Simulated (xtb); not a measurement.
C₄H₉NO, singlet, geometry from GFN2-xTB, atoms displaced at random by about 0.1 Å a coordinate. Base run: GFN1-xTB (xtb 6.7.1).

The xtb input:
```
$ xtb mol.xyz --gfn 1 --opt --json

# file mol.xyz
15

C     -1.68520522    -0.68216107    -0.74445102
N     -0.71704996     0.06427487    -0.03880244
C     -0.89830690     0.39711010     1.53794497
C      0.60258527     0.01815859    -0.38690099
C      1.96923121     0.49679750     0.59373750
O      0.68336451    -0.22027322    -1.54027182
H     -2.40243384     0.42824006    -0.83450020
H     -1.42875569    -0.64850787    -1.60492741
H     -2.18512820    -1.67312259    -0.07299434
H     -0.39938849     1.39412661     1.84866157
H     -0.53024305    -0.60482752     2.12057120
H     -1.75662501     0.62956205     1.56997003
H      2.75791778     0.40813142     0.08300327
H      1.47576940     1.42242628     0.85015568
H      2.02380278    -0.13865924     1.35889807
```

The base run was repeated with changes; each row names its change, and settings that it needs were set with it.

| change | ΔE vs base (kJ/mol) | optimiser steps |
|---|---|---|
| base | 0.00 | 15 |
| opt level = crude | 0.39 | 7 |
| alpb = methanol | -37.3 | 22 |
| engine = lbfgs | -0.01 | - |
| opt level = sloppy | 0.19 | 8 |
| opt level = lax | 0.14 | 9 |
| alpb = dmso | -39.3 | 23 |
| opt level = extreme | -0.06 | 35 |
| engine = inertial | 0.13 | - |
| opt level = loose | 0.14 | 9 |
